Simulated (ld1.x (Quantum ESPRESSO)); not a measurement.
# Logarithmic derivatives: niobium (Nb), TM

- Element: niobium (Nb)
- Generator: ld1.x (Quantum ESPRESSO) 7.5
- Type: norm-conserving Troullier–Martins (Kleinman–Bylander form)
- Functional: PBEsol
- Relativity: fully relativistic
- Frozen core: [Kr]
- Valence charge: 5
- Reference configuration: 4d3 5s2 5p0
- Partial waves: 5s (bound): rc 2.20 bohr; 5p (bound, empty): rc 3.40 bohr; 4d (bound): rc 1.85 bohr
- Local potential: all-electron potential smoothed inside 2.40 bohr (lloc = -1)
- Core correction: a·sin(br)/r model core inside 1.55 bohr

Open shells are filled in proportion to 2j + 1 (rel_dist='average').

The phase is arctan(r·u′/u) with u = r·R(r), unwrapped; energies in Ry, scanned from -2 to 5 Ry. A pole is an energy at which the radial function vanishes at the test radius. The pseudo phase is shifted by a multiple of π to meet the all-electron one at the reference energy, and phase errors are pseudo minus all-electron; the curves can meet again beyond the range given. Levels narrower than the energy grid can be missing from the lists of poles.

| channel | radius (bohr) | reference energy (Ry) | poles, all-electron | poles, pseudo | unbroken range about the reference energy with phases within 0.05 rad | phase error 1 Ry above the reference energy (rad) |
| --- | --- | --- | --- | --- | --- | --- |
| s | 3.69 | -0.35 | 0.42, 4.64 | -0.70, 0.47, 4.82 | -0.6 to 1.4 | +0.017 |
| p1/2 | 3.69 | -0.11 | 1.08 | 0.76, 1.75 | below 0.6 | -0.164 |
| p3/2 | 3.69 | -0.10 | 1.15 | 0.72, 1.73 | below 0.4 | -0.427 |
| d3/2 | 3.69 | -0.35 | -0.23, 2.53 | -0.23, 2.60 | below 0.9 | +0.014 |
| d5/2 | 3.69 | -0.34 | -0.21, 2.55 | -0.21, 2.62 | below 0.9 | +0.014 |

Note: ghost state, extra bound levels that the all-electron valence spectrum of the same l lacks: s at -9.7 eV. A true bound ghost makes a file unfit for plane-wave use.

Phases in the p1/2 channel:

```json
{"E (Ry)": "-2.00", "all-electron": "1.361", "pseudo": "1.357"}
{"E (Ry)": "-1.52", "all-electron": "1.320", "pseudo": "1.316"}
{"E (Ry)": "-1.04", "all-electron": "1.246", "pseudo": "1.242"}
{"E (Ry)": "-0.56", "all-electron": "1.059", "pseudo": "1.054"}
{"E (Ry)": "-0.08", "all-electron": "0.024", "pseudo": "0.024"}
{"E (Ry)": "0.40", "all-electron": "-1.286", "pseudo": "-1.318"}
{"E (Ry)": "0.88", "all-electron": "-1.521", "pseudo": "-1.678"}
{"E (Ry)": "1.36", "all-electron": "-1.625", "pseudo": "-4.579"}
{"E (Ry)": "1.84", "all-electron": "-1.715", "pseudo": "-4.729"}
{"E (Ry)": "2.32", "all-electron": "-1.856", "pseudo": "-4.809"}
{"E (Ry)": "2.80", "all-electron": "-2.355", "pseudo": "-4.908"}
{"E (Ry)": "3.28", "all-electron": "-4.085", "pseudo": "-5.147"}
{"E (Ry)": "3.76", "all-electron": "-4.485", "pseudo": "-6.640"}
{"E (Ry)": "4.24", "all-electron": "-4.599", "pseudo": "-7.554"}
{"E (Ry)": "4.72", "all-electron": "-4.657", "pseudo": "-7.718"}
```

Cost: the calculation behind this needed 2.4 s (wall time) on one thread (processor not recorded).
